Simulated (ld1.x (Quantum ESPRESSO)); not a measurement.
**What the settings do to the ultrasoft potential of palladium**

Base potential:

```json
{
  "Element": "Pd (Z = 46)",
  "Generator": "ld1.x (Quantum ESPRESSO) 7.5",
  "Type": "ultrasoft",
  "Functional": "BP86",
  "Relativity": "fully relativistic",
  "Frozen core": "[Kr]",
  "Valence charge": "10",
  "Reference configuration": "4d10 5s0 5p0",
  "Partial waves": "5s (bound, empty): rcut 2.25, rcutus 3.05 bohr; 5s channel at 0.8 Ry: rcut 2.25, rcutus 3.05 bohr; 5p (bound, empty): rcut 3.50, rcutus 4.30 bohr; 5p channel at 0.7 Ry: rcut 3.50, rcutus 4.30 bohr; 4d (bound): rcut 1.40, rcutus 1.50 bohr; 4d channel at 1.2 Ry: rcut 1.40, rcutus 1.50 bohr",
  "Local potential": "all-electron potential smoothed inside 2.75 bohr (lloc = -2)",
  "Core correction": "none",
  "Augmentation charge": "PSQ, radius 1.25 bohr"
}
```

Open shells are filled in proportion to 2j + 1 (rel_dist='average').

Cutoffs, loose and tight: the cutoffs (Ry, on a coarse ladder) from which the occupation-weighted sum of valence levels, in a spherical-Bessel basis at the reference potential, stays within 10 and 1 mRy of its value at 400 Ry. They do not see the model core or the augmentation charge, which bear on the density cutoff. Test errors are all-electron minus pseudo excitation energies from the reference, over the configurations 4d9 5s0 5p0; 4d8 5s0 5p0; 4d7 5s0 5p0; 4d9 5s0 5p1; 4d8 5s1 5p0; 4d6 5s0 5p0; 4d9 5s1 5p0. A dash means not determined; rows that change the core or the reference have their own tests.

Cutoffs are not given where the Bessel-basis levels miss the radial ones by over 6 mRy, ghosts where they miss by over 20 mRy; a channel whose overlap is not positive is not tested.

A file whose overlap is not positive is unfit for use, and its test errors describe a broken file.

```csv
change,outcome,"cutoff, loose","cutoff, tight",bound ghosts,largest test error (meV)
base,generated,50 Ry,90 Ry,none,-800
"waves 4d (bound): rcut 1.40, rcutus 1.88 bohr; 4d channel at 1.2 Ry: rcut 1.40, rcutus 1.88 bohr",failed: chargeps: negative rho,–,–,–,–
"all radii scaled by about 1.24 (s 3.78, p 5.34, d 1.86 bohr, rcut 2.80/4.34/1.74); local potential all-electron potential smoothed inside 3.42 bohr (lloc = -2); augmentation PSQ, radius 1.56 bohr",failed: chargeps: negative rho,–,–,–,–
"waves 5p (bound): rcut 2.52, rcutus 2.68 bohr; 5p channel at 0.7 Ry: rcut 2.52, rcutus 2.68 bohr",generated,50 Ry,90 Ry,none,-800
"core [Ar] 3d10, valence charge 18; reference 4s2 4p6 4d9.5 5s0 5p0; waves now 4s (bound): rc 1.25 bohr; 5s (bound): rc 1.25 bohr; 4p (bound): rcut 1.40, rcutus 1.60 bohr; 5p (bound): rcut 1.40, rcutus 1.60 bohr; 4d (bound): rcut 0.85, rcutus 1.05 bohr; 4d channel at 1.2 Ry: rcut 0.85, rcutus 1.05 bohr; local potential all-electron potential smoothed inside 1.20 bohr (lloc = -1); augmentation PSQ, radius 0.85 bohr","generated, overlap not positive",–,–,not determined (overlap not positive),-37 over the solved tests; 2 of 7 tests not solved or not reliable
"waves 5s (bound): rcut 2.25, rcutus 3.70 bohr; 5s channel at 0.8 Ry: rcut 2.25, rcutus 3.70 bohr",generated,50 Ry,90 Ry,none,-800
scalar-relativistic,generated,50 Ry,90 Ry,none,-808
```

Problem. What comes out with this change to the base: functional PBE?

Solution. outcome: generated; cutoff, loose: 50 Ry; cutoff, tight: 90 Ry; bound ghosts: none; largest test error (meV): -719.

Cost: 8 timed runs behind this (2 unconverged or failed) lasted 0.14 to 3.7 s of wall time each (median 1.8 s), on one thread (processor not recorded).
